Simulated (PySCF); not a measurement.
This PySCF input asks for the NMR shieldings of SMILES CC1=[CH][GeH2][SiH2][SiH2]1, C3H10GeSi2; the geometry comes from GFN2-xTB.

```python
import basis_set_exchange as bse
import numpy as np
from pyscf import gto, dft
from pyscf.prop import nmr

atoms = """
C     2.410936    0.291314    0.152966
C     0.917086    0.202183    0.049745
C     0.159093    1.283819   -0.142690
Ge   -1.792118    1.213620   -0.300193
Si   -2.095554   -1.095405   -0.041705
Si    0.165817   -1.538483    0.215971
H     2.761135    1.318990    0.062406
H     2.875757   -0.307313   -0.630558
H     2.744224   -0.109487    1.110129
H     0.648664    2.250641   -0.224014
H    -2.352031    2.190268    0.714314
H    -2.143680    1.902937   -1.603062
H    -2.741268   -1.709331   -1.205545
H    -2.942283   -1.415402    1.110274
H     0.583866   -2.072608    1.522467
H     0.792757   -2.396800   -0.801915
"""
names = dict.fromkeys(["C", "Ge", "Si", "H"], "pcSseg-1")
basis = {el: gto.basis.parse(bse.get_basis(n, elements=[el], fmt="nwchem")) for el, n in names.items()}
mol = gto.M(atom=atoms, basis=basis, charge=0, verbose=0)
mf = dft.RKS(mol, xc="PBE0")
mf.grids.level = 2
mf.grids.alignment = dft.numint.BLKSIZE   # the property module wants whole blocks of grid points
mf.conv_tol = 1e-9
mf.kernel()

calc = nmr.RKS(mf)   # GIAO
C = mf.mo_coeff
Co = C[:, mf.mo_occ > 0]
resp = mf.gen_response(singlet=True, hermi=2)
def vind(x):   # induced exchange potential for any number of trial vectors
    d = np.einsum("pi,xij,qj->xpq", C, 2 * x.reshape(-1, C.shape[1], Co.shape[1]), Co, optimize=True)
    return np.einsum("xpq,pi,qj->xij", resp(d - d.transpose(0, 2, 1)), C, Co, optimize=True).ravel()
mo1, _ = nmr.rhf.solve_mo1(calc, with_cphf=vind)
sigma = calc.kernel(mo1)
for i, s in enumerate(sigma):   # ppm
    w = np.linalg.eigvalsh((s + s.T) / 2)
    print("%2d %-2s iso %8.1f  s11 %8.1f  s22 %8.1f  s33 %8.1f" % (i, mol.atom_pure_symbol(i), w.mean(), *w))
```

Question: What does it print?

Answer: 
```
 0 C  iso    155.5  s11    140.1  s22    140.5  s33    186.0
 1 C  iso     22.7  s11    -89.2  s22     -1.6  s33    158.9
 2 C  iso     32.8  s11    -65.2  s22     23.9  s33    139.6
 3 Ge iso   1534.5  s11   1369.1  s22   1528.9  s33   1705.6
 4 Si iso    476.5  s11    459.9  s22    478.1  s33    491.4
 5 Si iso    406.0  s11    325.6  s22    417.0  s33    475.3
 6 H  iso     29.3  s11     25.2  s22     28.4  s33     34.4
 7 H  iso     29.4  s11     25.3  s22     28.1  s33     34.7
 8 H  iso     29.4  s11     25.2  s22     28.2  s33     34.7
 9 H  iso     24.6  s11     22.8  s22     23.3  s33     27.6
10 H  iso     27.3  s11     20.8  s22     21.7  s33     39.3
11 H  iso     27.3  s11     20.8  s22     21.8  s33     39.3
12 H  iso     28.4  s11     24.4  s22     25.2  s33     35.5
13 H  iso     28.4  s11     24.4  s22     25.2  s33     35.5
14 H  iso     27.2  s11     23.4  s22     25.6  s33     32.7
15 H  iso     27.2  s11     23.4  s22     25.6  s33     32.7
```

These numbers come from an equivalent density-fitted implementation of the same equations, which agrees with the script to about 0.01 ppm for H and up to a few tenths of a ppm for heavy atoms, so last digits may differ.

Relativistic effects, spin–orbit coupling among them, are left out; they matter for Ge and for the light atoms bonded to it.

Size and cost of the density-fitted run: 190 basis functions, 41 s wall time on 1 thread of an Arm Neoverse V1, shared host; peak memory 0.79 GiB.
